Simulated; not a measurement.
Final energies of [Cl7Si3]+ in kcal/mol relative to the state "singlet", each level at its own relaxed geometry (unnamed code in def2-SVP; open shells unrestricted; singlets unrestricted at PBE, unrestricted at r2SCAN, unrestricted at PBE0). Both states start from the open chain Cl3Si–SiCl–SiCl3; at PBE0 the singlet closes a chlorine bridge over one Si–Si bond. An optimiser finds the nearest stationary point, so a lower structure may exist.

The multiplicity alone is fixed; the levels may sit in different spatial states of the open shells.

The structure taken as zero, at PBE0/def2-SVP:

```xyz
10

Cl     0.2305    -1.4989     2.3400
Si     0.0298    -0.4621     0.6225
Si     1.9726     0.0585    -0.6202
Cl     3.1392     1.1810     0.5897
Cl     2.7963    -1.7244    -1.1025
Cl     1.2982     1.0786    -2.2378
Si    -2.1373    -0.0785    -0.0064
Cl    -1.0269     1.5433     1.1132
Cl    -3.6664    -0.7089     1.1202
Cl    -2.6360     0.6112    -1.8190
```
Charge +1, spin multiplicity 1.

Some of these ends are very flat (a mode under 20 cm⁻¹), so their symmetry is not resolved and earns no star.

```csv
state,ends at PBE0 as,PBE,r2SCAN,PBE0
triplet,bonds of the start (C1),35.6,34.7,___
singlet,Cl[Si](Cl)(Cl)[Si@@]1(Cl)[Cl+][Si]1(Cl)Cl (C1),0.0,0.0,0.0
```

Question: Estimate the withheld PBE0 energies.

Answer: 
- triplet, PBE0: 38.9

singlet at PBE0: On the way the run lingered on a plateau about 3 kcal/mol above its end.
